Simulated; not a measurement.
H6Al2O4, singlet, at the geometry of the source list; MP2/STO-3G.

The input:
Input:
```yaml
crystal:
  periodic: [false, false, false]
  atoms:
    - {symbol: Al, position_ang: [1.26630000, -0.06190000, -0.02220000]}
    - {symbol: Al, position_ang: [-1.27150000, 0.06080000, 0.02700000]}
    - {symbol: H, position_ang: [-0.05730000, 1.22750000, 0.02390000]}
    - {symbol: O, position_ang: [2.01580000, -0.00290000, 1.43080000]}
    - {symbol: H, position_ang: [2.37770000, 0.03930000, 2.30090000]}
    - {symbol: O, position_ang: [1.95360000, 0.01740000, -1.50510000]}
    - {symbol: H, position_ang: [2.25900000, 0.03590000, -2.39800000]}
    - {symbol: H, position_ang: [0.05300000, -1.22380000, -0.00660000]}
    - {symbol: O, position_ang: [-1.97770000, -0.03540000, 1.49980000]}
    - {symbol: H, position_ang: [-2.26760000, -0.07650000, 2.39730000]}
    - {symbol: O, position_ang: [-2.01000000, 0.01600000, -1.43230000]}
    - {symbol: H, position_ang: [-2.34130000, 0.00360000, -2.31550000]}
basis:
  gaussian:
    orbitals: STO-3G
magnetization: {spin_polarized: false}
correlation: {method: mp2}
```

Q: What does the program print? Leave out banner, timings and long lists.

A: 
```
Functional definition: HF
556 factors; integrals over basis functions are off by at most 7.1e-5 eV
mean field evaluation 1: about -21134.5466 eV, gradient 4.2e1 eV
mean field evaluation 2: about -21134.6221 eV, gradient 4.2e1 eV
mean field evaluation 4: about -21140.1457 eV, gradient 1.2e0 eV
mean field evaluation 8: about -21140.1494 eV, gradient 1.3e-4 eV
mean field -21140.14935081 eV, -776.8861593345 hartree, gradient 2.0e-6 eV, S^2 0.000000; 0 other end points of the search recorded, 0 dependent functions left out
14 core orbitals not correlated
reference -21140.14935081 eV, -776.8861593345 hartree; 18, 18 occupied and 12, 12 virtual orbitals, 556 factors
second order -4.52813546 eV of doubles, -0.00000000 eV of singles
Total energy: -21144.67748628 eV, -777.0525652435 hartree
```
